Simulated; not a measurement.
Results of a calculation; reference values are marked as such.
Np III, 91 electrons, occupied as [Rn] 5f5.

Code: a radial shooting solver on a logarithmic mesh with Libxc functionals. Model: scalar-relativistic Kohn-Sham, SCAN, spin-polarised, spherical densities, finite nucleus; open shells are filled with parallel spins first (spin-orbit coupling, left out, can overturn this in heavy ions); meta-GGA in the generalised Kohn-Sham scheme; Fermi nuclear charge, rms radius 5.7436 fm.

Energy parts (eV):
total: -782385.57
kinetic: 923096.10
electron-nucleus: -1982231.70
Hartree: 289883.02
exchange-correlation: -13132.98

Orbitals (lengths in bohr, moments of r in powers of bohr; r(max) is where P^2 peaks):
\begin{tabular}{lrrr}
orbital & occ. & eigenvalue (eV) & r(max) \\ \hline
1s down & 1 & -119161.8 & 0.007970 \\
1s up & 1 & -119161.8 & 0.007970 \\
2s up & 1 & -22418.61 & 0.04748 \\
2s down & 1 & -22418.59 & 0.04748 \\
2p up & 3 & -18563.89 & 0.04070 \\
2p down & 3 & -18563.86 & 0.04070 \\
3s up & 1 & -5704.229 & 0.1344 \\
3s down & 1 & -5703.824 & 0.1344 \\
3p up & 3 & -4632.516 & 0.1374 \\
3p down & 3 & -4632.059 & 0.1374 \\
3d up & 5 & -3712.924 & 0.1126 \\
3d down & 5 & -3712.523 & 0.1126 \\
4s up & 1 & -1478.699 & 0.2994 \\
4s down & 1 & -1478.357 & 0.2994 \\
4p up & 3 & -1127.422 & 0.3201 \\
4p down & 3 & -1127.102 & 0.3202 \\
4d up & 5 & -776.7916 & 0.3233 \\
4d down & 5 & -776.4031 & 0.3233 \\
4f up & 7 & -408.4782 & 0.2808 \\
4f down & 7 & -407.8703 & 0.2809 \\
5s up & 1 & -338.4997 & 0.6212 \\
5s down & 1 & -337.2969 & 0.6210 \\
5p up & 3 & -229.8937 & 0.6913 \\
5p down & 3 & -228.2388 & 0.6896 \\
5d up & 5 & -115.7469 & 0.7789 \\
5d down & 5 & -113.3435 & 0.7761 \\
6s up & 1 & -60.9392 & 1.325 \\
6s down & 1 & -59.6434 & 1.329 \\
6p up & 3 & -35.7552 & 1.591 \\
6p down & 3 & -34.3873 & 1.596 \\
5f up & 5 & -15.1842 & 1.039 \\
\end{tabular}

The highest occupied level is 5f up at -15.184 eV. For comparison, the ionisation energy in NIST's Atomic Spectra Database is 19.7 eV (semi-empirical). In exact Kohn-Sham theory the highest level is minus the ionisation energy, but local and semilocal functionals leave it too shallow, through self-interaction and a potential that decays too fast; potentials with the right tail come closer. Spin moment in Bohr magnetons: 5. The electron density at the nucleus is 7.463e+06 e/bohr^3 (large components only). Summed over all electrons, <r^2> = 57.41 bohr^2, which gives a Langevin (diamagnetic) susceptibility term of -45.5 x 10^-6 cm^3/mol. The density falls to 0.001 e/bohr^3 at r = 3.76 bohr.

Empty levels of this run are not shown, since the potential may be unsettled where no density lies.

The run behind this took 0.38 s of wall time on one thread (processor not recorded).
